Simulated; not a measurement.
Cr V, 20 electrons, occupied as [Ne] 3s1 3p6 3d3 (not the ground configuration).

Method: scalar-relativistic Kohn-Sham, B86b exchange with PBE correlation, spin-polarised, spherical densities, finite nucleus; open shells are filled with parallel spins first; Fermi nuclear charge, rms radius 3.6452 fm; computed with a radial shooting solver on a logarithmic mesh with Libxc functionals.

Energy parts (eV):
total: -28421.785
kinetic: 28713.171
electron-nucleus: -66593.236
Hartree: 10741.492
exchange-correlation: -1283.211

Orbitals (lengths in bohr, moments of r in powers of bohr; r(max) is where P^2 peaks):
orbital	occ.	eigenvalue (eV)	<r^2>	r(max)	<1/r>
1s up	1	-5948.404	0.005430	0.04160	23.89
1s down	1	-5947.893	0.005430	0.04160	23.89
2s up	1	-732.9874	0.1015	0.2434	5.051
2s down	1	-730.9335	0.1012	0.2433	5.059
2p up	3	-626.4303	0.08316	0.1977	4.952
2p down	3	-624.7347	0.08276	0.1975	4.959
3s up	1	-136.2765	0.8708	0.7664	1.621
3s down	0	-130.4501	0.8842	0.7683	1.608
3p up	3	-106.8552	0.9664	0.7806	1.503
3p down	3	-101.2499	0.9892	0.7836	1.488
3d up	3	-61.0721	1.223	0.7590	1.254
3d down	0	-55.9272	1.306	0.7678	1.229
4s up	0	-41.6544	5.393	2.019	0.6150
4s down	0	-39.6699	5.598	2.052	0.6024
4p up	0	-34.1471	6.624	2.229	0.5529

The highest occupied level is 3d up at -61.072 eV. The configuration is held as typed, so some empty levels lie below it. The density falls to 0.001 e/bohr^3 at r = 2.57 bohr. The electron density at the nucleus is 1.145e+04 e/bohr^3 (large components only).

Cost: the calculation behind this took 0.28 s of wall time on one thread (processor not recorded).
